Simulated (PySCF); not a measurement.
## AtSe and its ions

UHF-CCSD(T); basis At def2-SVP with ECP60, Se def2-SVP; scalar-relativistic core potentials; PySCF 2.14. Neutral (UHF): doublet (π ↑), Re = 2.619 Å, ωe = 220 cm⁻¹, De = 1.52 eV.

AtSe⁺ (UHF): triplet (π ↑↑), Re = 2.518 Å, ωe = 254 cm⁻¹. The energies at the minima are -2661.23461 hartree for AtSe and -2660.93450 for AtSe⁺.

Question: Work out the adiabatic ionisation energy, without and with harmonic zero-point energies (1 hartree = 27.2114 eV, 1 eV = 8065.5 cm⁻¹), and the change of the bond length.

Answer: At UHF-CCSD(T): 0.30011 hartree = 8.166 eV between the minima; the zero-point term (254.0 − 220.0)/2 cm⁻¹ = +0.002 eV makes it 8.169 eV. Re changes by -10.1 pm against the neutral. The electron leaves a π orbital, and the shorter bond of the ion fits an antibonding orbital, or a change in how ionic the bond is.

Correlated steps freeze 13 core orbitals. Correlated levels converge slowly with the basis: in double zeta they bind strong bonds too weakly, by up to about 1 eV, and carry superposition errors of some tenths. These are scalar-relativistic numbers at best; spin–orbit coupling would shift them, the dissociation energy most. The CCSD T1 diagnostic is raised in AtSe⁺, a sign that a single reference may not be enough there. States were picked by a PBE0 search and need not be the measured ground states.
